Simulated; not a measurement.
Minus the highest occupied eigenvalue as an estimate of the ionisation energy, Fm20+ to Fm39+. The LB94 potential has the -1/r tail that LDA and GGA lack but no energy functional. All-electron calculation, non-relativistic Kohn-Sham, LB94 model potential, spin-polarised, spherical densities, point nucleus; open shells are filled with parallel spins first (spin-orbit coupling, left out, can overturn this in heavy ions); relativity is left out, which matters for an element this heavy. Program: a radial shooting solver on a logarithmic mesh with Libxc functionals.

\begin{tabular}{lrrrrrr}
species & configuration & HOMO & -e(HOMO) (eV) & <r> (bohr) & IE, NIST (eV) & kind \\ \hline
Fm20+ & [Hg] & 6s & 395.10 & 1.13 & 430 & theory \\
Fm21+ & [Xe] 4f14 5d10 6s1 & 6s up & 416.08 & 1.12 & 453 & theory \\
Fm22+ & [Xe] 4f14 5d10 & 5d & 626.35 & 0.689 & 616 & theory \\
Fm23+ & [Xe] 4f14 5d9 & 5d down & 658.93 & 0.683 & 647 & theory \\
Fm24+ & [Xe] 4f14 5d8 & 5d down & 691.94 & 0.677 & 680 & theory \\
Fm25+ & [Xe] 4f14 5d7 & 5d down & 725.38 & 0.671 & 716 & theory \\
Fm26+ & [Xe] 4f14 5d6 & 5d down & 759.27 & 0.665 & 749 & theory \\
Fm27+ & [Xe] 4f14 5d5 & 5d up & 796.89 & 0.661 & 782 & theory \\
Fm28+ & [Xe] 4f14 5d4 & 5d up & 831.51 & 0.656 & 837 & theory \\
Fm29+ & [Xe] 4f14 5d3 & 5d up & 866.53 & 0.651 & 871 & theory \\
Fm30+ & [Xe] 4f14 5d2 & 5d up & 901.97 & 0.645 & 909 & theory \\
Fm31+ & [Xe] 4f14 5d1 & 5d up & 937.82 & 0.640 & 944 & theory \\
Fm32+ & [Xe] 4f14 & 5p & 1094.0 & 0.616 & 1110 & theory \\
Fm33+ & [Kr] 4d10 4f14 5s2 5p5 & 5p down & 1131.7 & 0.611 & 1150 & theory \\
Fm34+ & [Kr] 4d10 4f14 5s2 5p4 & 5p down & 1169.8 & 0.607 & 1190 & theory \\
Fm35+ & [Kr] 4d10 4f14 5s2 5p3 & 5p up & 1210.2 & 0.605 & 1230 & theory \\
Fm36+ & [Kr] 4d10 4f14 5s2 5p2 & 5p up & 1248.8 & 0.601 & 1370 & theory \\
Fm37+ & [Kr] 4d10 4f14 5s2 5p1 & 5p up & 1287.9 & 0.597 & 1420 & theory \\
Fm38+ & [Kr] 4d10 4f14 5s2 & 5s & 1395.4 & 0.585 & 1550 & theory \\
Fm39+ & [Kr] 4d10 4f14 5s1 & 5s up & 1436.2 & 0.582 & 1600 & theory \\
\end{tabular}

Reference values: NIST Atomic Spectra Database (exp. = measured, semi-emp. = semi-empirical, theory = theoretical value adopted there). Relativity is left out here, which matters for elements this heavy. Open shells are spherical and high-spin; term and fine-structure splittings are not resolved. For the highly charged ions the gap to NIST does not measure LB94 alone. Relativity, which these runs lack, binds the s electron of Fm39+ more strongly by about 36 eV (Dirac minus Schroedinger energy of a one-electron ion with the same level; inner penetration adds to it), while NIST minus -e(HOMO) is 163.81 eV. Steps in the NIST column where removal passes from j = l + 1/2 to j = l - 1/2 have no counterpart in these runs.

Time and hardware: 20 timed runs behind this took 0.18 to 0.27 s of wall time each (median 0.22 s), on one thread (processor not recorded).
